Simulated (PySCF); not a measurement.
Compounds:
1. `N#C/C=C(\C#C)C(=C)C[SiH3]`, C₈H₉NSi
2. SMILES C[Si](C)(F)[SiH3], C₂H₉FSi₂
3. `C(/C)=C(/C#N)O[SiH2]C(C)=O`, C₆H₉NO₂Si
4. `C#C[SiH2][Si@@H](Cl)N([SiH3])[SiH3]`, C₂H₁₀ClNSi₄
5. `FC1(F)C=C(O[SiH3])O1`, C₃H₄F₂O₂Si
6. `C=C(C#C)C(=C)[SiH2]CC#N`, C₈H₉NSi

- NMR shieldings at PBE0/pcSseg-1/GIAO
- structure optimised with GFN2-xTB
- run in PySCF 2.14.0 with density-fitted response routines
- one averaged value for each set of equivalent atoms, no relativistic terms, single conformer, gas phase

δ = σ(ref) − σ, references computed at the same level: TMS for $^{1}$H and $^{13}$C. Shifts are as computed. Against solution values, carbons near 30 ppm lie about +3 ppm off and those near 130 ppm about +5 ppm. Of 1309 compounds with measured shifts, 239 miss one by over three times the rms of a fit or turn the order of signals round; such compounds aren't used in these exercises.

(1) Which show a $^{1}$H signal below 0.7 ppm from a carbon-bound hydrogen?

(2) Which show a $^{13}$C signal between 160 and 185 ppm?

(3) Which show a $^{13}$C signal above 185 ppm?

(4) Which give exactly 3 $^{13}$C signals?

Answers

(1) 2 (0.43: hydrogen on a methyl carbon bonded to Si).

(2) 5 (170.5: alkene carbon bearing oxygen).

(3) 3 (243.7: carbonyl carbon).

(4) 5 (δ 170.5, 126.3, 81.1).

Cost: 6 timed runs behind this (PBE0/pcSseg-1 NMR shielding; inputs of 12 to 19 atoms) took 27 s to 1.9 min of wall time each (median 56 s), on one thread of various Arm Neoverse processors. The hosts were shared with other jobs, which can slow a run.
